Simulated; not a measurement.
Task: The hassium ion Hs2+, 106 electrons, occupied as [Rn] 5f14 6d4.75 7s1 6f0.25 (fractional occupations, a model configuration). Calculated with a radial shooting solver on a logarithmic mesh with Libxc functionals: Dirac Kohn-Sham, PBE, spin-unpolarised, spherical densities, point nucleus; open shells are shared between the two j in proportion to 2j + 1. Some entries of the table are withheld. Estimate them.

orbital,occ.,eigenvalue (eV),r(max) (bohr),<r> (bohr)
1s1/2,2,-174517.9,0.005743,0.01044
2s1/2,2,-34852.54,0.03694,0.04296
2p1/2,2,-33723.27,0.02477,0.03382
2p3/2,4,-24856.20,0.03612,0.04655
3s1/2,2,-9245.201,0.1060,0.1134
3p1/2,2,-8743.334,0.09702,(1)
3p3/2,4,-6616.227,0.1191,(2)
3d3/2,4,-5896.517,0.09032,0.1095
3d5/2,6,-5518.426,0.09581,0.1158
4s1/2,2,-2594.243,0.2348,(3)
4p1/2,2,-2360.365,0.2298,0.2403
4p3/2,4,-1763.427,0.2706,0.2822
4d3/2,4,-1417.430,0.2567,0.2742
4d5/2,6,-1317.870,0.2674,0.2856
4f5/2,6,-862.7520,0.2199,0.2655
4f7/2,8,-833.9310,0.2244,0.2709
5s1/2,2,-658.5668,0.4707,0.4868
5p1/2,2,-558.2877,0.4777,0.4978
5p3/2,4,-392.9314,0.5558,0.5825
5d3/2,4,-251.9847,0.5786,0.6226
5d5/2,6,-228.2479,0.6014,0.6491
6s1/2,2,-125.6944,0.9528,1.024
6p1/2,2,-92.3106,1.013,1.110
5f5/2,6,-65.7816,0.6645,0.7926
6p3/2,4,-61.4365,1.215,1.353
5f7/2,8,-61.2906,0.6782,0.8130
6d3/2,1.9,-25.7391,1.507,1.810
7s1/2,1,-24.9642,2.214,2.469
6d5/2,2.85,-23.4195,1.595,1.923
7p1/2,0,-17.7794,2.559,2.905
7p3/2,0,-13.9955,3.132,3.520
7d3/2,0,-7.6541,4.711,5.252
7d5/2,0,-7.3836,4.922,5.456
6f5/2,0.107143,-5.4370,4.832,5.648
6f7/2,0.142857,-5.4133,4.878,5.697

Result: 
(1) 3p1/2 <r> (bohr): 0.1055
(2) 3p3/2 <r> (bohr): 0.1282
(3) 4s1/2 <r> (bohr): 0.2439

Cost: the calculation behind this needed 0.36 s (wall time) on one thread (processor not recorded).
